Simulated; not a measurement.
Problem. Fr35+, configuration [Kr] 4d10 4f6 (the NIST ground configuration). Calculated with a radial shooting solver on a logarithmic mesh with Libxc functionals: scalar-relativistic Kohn-Sham, PBE, spin-unpolarised, spherical densities, point nucleus. Some entries of the table are withheld. Estimate them.

orbital,occ.,eigenvalue (eV),<r> (bohr),<1/r> (bohr^-1)
1s,2,-102718.2,0.01479,(1)
2s,2,-19846.84,0.06217,26.26
2p,6,(2),0.05718,22.50
3s,2,(3),0.1599,9.744
3p,6,-5042.993,0.1628,8.676
3d,10,-4284.713,0.1476,(4)
4s,2,-2291.758,0.3374,4.404
4p,6,-2012.068,0.3563,3.972
4d,10,(5),0.3617,3.658
4f,6,(6),0.3433,3.389

Solution. 
(1) 1s <1/r> (bohr^-1): 111.6
(2) 2p eigenvalue (eV): -16969.10
(3) 3s eigenvalue (eV): -5855.217
(4) 3d <1/r> (bohr^-1): 8.096
(5) 4d eigenvalue (eV): -1718.169
(6) 4f eigenvalue (eV): -1415.719

Timing: the run behind this took 0.13 s (wall time) on one thread (processor not recorded).
